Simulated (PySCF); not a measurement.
C2H8Si2 (SMILES C1[SiH2]C[SiH2]1), singlet, geometry from GFN2-xTB.

Input for PySCF:
```python
from pyscf import gto, scf, dft

mol = gto.Mole()
mol.atom = '''
    C     0.25209438    0.38514971    1.24640713
    Si    1.34551195   -0.26633688   -0.18984983
    C    -0.25362570   -0.39526463   -1.24292497
    Si   -1.34479007    0.27110514    0.18820832
    H     0.49999714    1.38792267    1.58498194
    H     0.25076462   -0.24475418    2.13240670
    H     2.32827527    0.69774529   -0.69174618
    H     2.00712496   -1.54626746    0.07700294
    H    -0.25648887    0.22053274   -2.13870826
    H    -0.50035246   -1.40385890   -1.56485572
    H    -1.98651303    1.55971117   -0.08540501
    H    -2.34372596   -0.67709734    0.68841186
'''
mol.basis = 'sto-3g'
mol.verbose = 4
mol.symmetry = True
mol.build()

mf = dft.RKS(mol)
mf.xc = 'pbe'
mf.kernel()
mf.analyze()
```

Question: What is the computed HOMO energy (PySCF with PBE/STO-3G)?

Answer: -4.44 eV

Question: Predict the number of basis functions from PBE/STO-3G.

Answer: 36

Question: What dipole moment does PBE/STO-3G give?

Answer: 0.00 D

Question: What total energy does PBE/STO-3G give?

Answer: -651.933782 Ha

Question: Give the HOMO-LUMO gap at the level PBE/STO-3G.

Answer: 9.81 eV

Question: Estimate the nuclear repulsion energy that PBE/STO-3G returns for this input.

Answer: 217.2203 Eh
